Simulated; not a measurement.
Values are calculated unless marked as measured or tabulated.
Q: These are the eigenvalues of the occupied orbitals of an atom or ion with whole-number occupations (hartree). Level of theory: Dirac Kohn-Sham, LB94 model potential, spin-unpolarised, spherical densities, finite nucleus; Fermi nuclear charge, rms radius of each element as measured or else 0.836 A^(1/3) + 0.57 fm (a radial shooting solver on a logarithmic mesh with Libxc functionals).

| orbital | eigenvalue |
|---|---|
| 1s1/2 | -5462.876 |
| 2s1/2 | -1230.365 |
| 2p1/2 | -1201.002 |
| 2p3/2 | -982.7410 |
| 3s1/2 | -462.6950 |
| 3p1/2 | -450.0813 |
| 3p3/2 | -394.6152 |
| 3d3/2 | -376.3153 |
| 3d5/2 | -365.2023 |

Which element is it, and in what charge state? The configuration may be excited. Open shells, if any, fill j = l - 1/2 first.

A: Z = 100, fermium, charge +76: Fm76+ in [Ar] 3d6. The list shows which subshells hold electrons but not how many an open one holds; the 1s level, -5462.9 hartree, gives Z - s = 104.5 by -(Z - s)^2/2, which with screening and relativity narrows Z to a few neighbours, and the depths of the outer levels then fix element, charge and occupations together.

Run time: the run behind this took 0.09 s of wall time on one thread (processor not recorded).
